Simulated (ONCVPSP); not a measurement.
Building the ONCV potential for tin (Sn) (PBE, scalar-relativistic).

The input file (ONCVPSP 4.0.1):

```
# ATOM AND REFERENCE CONFIGURATION
# atsym  z   nc   nv     iexc    psfile
  Sn 50.00    7    4        4      upf
#
#   n    l    f
    1    0    2.00
    2    0    2.00
    2    1    6.00
    3    0    2.00
    3    1    6.00
    3    2   10.00
    4    0    2.00
    4    1    6.00
    4    2   10.00
    5    0    2.00
    5    1    2.00
#
# PSEUDOPOTENTIAL AND OPTIMIZATION
# lmax
    2
#
#   l,   rc,      ep,       ncon, nbas, qcut
    0    1.60    0.00    3    7    5.20
    1    1.45    0.00    3    7   11.10
    2    1.40    0.00    3    8   12.90
#
# LOCAL POTENTIAL
# lloc, lpopt,  rc(5),   dvloc0
    4    5    1.30    0.00
#
# VANDERBILT-KLEINMAN-BYLANDER PROJECTORs
# l, nproj, debl
    0    2    2.90
    1    2    0.70
    2    2    3.60
#
# MODEL CORE CHARGE
# icmod, fcfact, rcfact
    3    3.25    1.75
#
# LOG DERIVATIVE ANALYSIS
# epsh1, epsh2, depsh
   -5.00    5.00    0.04
#
# OUTPUT GRID
# rlmax, drl
    6.00    0.01
#
# TEST CONFIGURATIONS
# ncnf
    4
# nvcnf
#   n    l    f
    4
    4    1    6.00
    4    2   10.00
    5    0    2.00
    5    1    1.00
#
    4
    4    1    6.00
    4    2   10.00
    5    0    2.00
    5    1    0.00
#
    4
    4    1    6.00
    4    2   10.00
    5    0    1.00
    5    1    0.00
#
    4
    4    1    6.00
    4    2   10.00
    5    0    0.00
    5    1    4.00
#
```

Command:

```bash
oncvpsp.x < Sn.dat > Sn.out
```

Resulting log (shortened: citation, most of the input echo, consistency checks and plot data are left out):

```
ONCVPSP  (Optimized Norm-Conservinng Vanderbilt PSeudopotential)
scalar-relativistic version 4.0.1

#   n    l    f        energy (Ha)
    1    0    2.00    -1.0662547E+03
    2    0    2.00    -1.6096598E+02
    2    1    6.00    -1.4449653E+02
    3    0    2.00    -3.1062333E+01
    3    1    6.00    -2.5680795E+01
    3    2   10.00    -1.7397997E+01
    4    0    2.00    -4.9218508E+00
    4    1    6.00    -3.2964217E+00
    4    2   10.00    -9.4956597E-01
    5    0    2.00    -3.8767815E-01
    5    1    2.00    -1.3576403E-01

Reference configufation results
  iterations    25
  all-electron total energy (Ha)   -6.17720227D+03

Begin loop to  construct optimized pseudo wave functions
and semi-local pseudopoentials for all angular momenta

   Wellstate for l =  0  n =  7
     eigenvalue =   2.5123
     asymptotic potential =   3.0123
     half-point radius =  3.6187

Calculating optimized projector #   1

 for l=   0

    Fraction of norm inside rc  0.157553
    Optimizing pswf for qcut=   5.21 a_B^-1,  ecut=  13.57 Ha
    Residual kinetic energy error=  2.40D-04 Ha
 ERROR pspot:  first pseudo wave function has node,          program will stop
 ERROR pspot: try changing psp parameters for this l
```

The run stopped because the optimised pseudo-wave of the first projector has a node, so the radial equation cannot be inverted for a potential.

The run took about 0.42 s on one core of a shared server CPU.
